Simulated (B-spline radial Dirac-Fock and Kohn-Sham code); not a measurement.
# Relativistic shifts of the levels of No⁵⁺

System: nobelium as No⁵⁺, configuration 1s2 2s2 2p6 3s2 3p6 3d10 4s2 4p6 4d10 4f14 5s2 5p6 5d10 5f11 6s2 6p6.

Both columns are ΔSCF binding energies of the configuration average from a radial finite-basis atomic code: non-relativistic Hartree-Fock with a point nucleus, and Dirac-Fock with a finite nucleus and the Coulomb interaction alone, averaged over the two j levels with weights 2j+1.

```
shell  Hartree-Fock (eV)  Dirac-Fock (eV)  shift (eV)  shift (%)
   1s           125204.5         150344.4   +25139.85     +20.08
   2s            22381.2          29468.3    +7087.08     +31.67
   2p            21703.6          24174.2    +2470.65     +11.38
   3s             5943.8           7799.6    +1855.74     +31.22
   3p             5605.9           6324.7     +718.78     +12.82
   3d             4980.8           4950.3      -30.50      -0.61
   4s             1664.4           2192.9     +528.55     +31.76
   4p             1501.3           1700.1     +198.79     +13.24
   4d             1198.0           1186.6      -11.37      -0.95
   5s              435.6            576.0     +140.39     +32.23
   5p              366.3            413.2      +46.98     +12.83
   5d              241.7            234.3       -7.47      -3.09
   5f              91.90            79.01      -12.90     -14.03
   6s              110.6            139.5      +28.87     +26.10
   6p              86.62            94.08       +7.46      +8.61
```

Relativity binds 1s, 2s, 2p, 3s, 3p, 4s, 4p, 5s, 5p, 6s, 6p more strongly, among those listed most of all 5s in relative terms, and 3d, 4d, 5d, 5f more weakly, because the contracted s and p shells screen the nucleus better.

Values without a named source are computed, but for edge energies of neutral atoms, which are taken from tables.
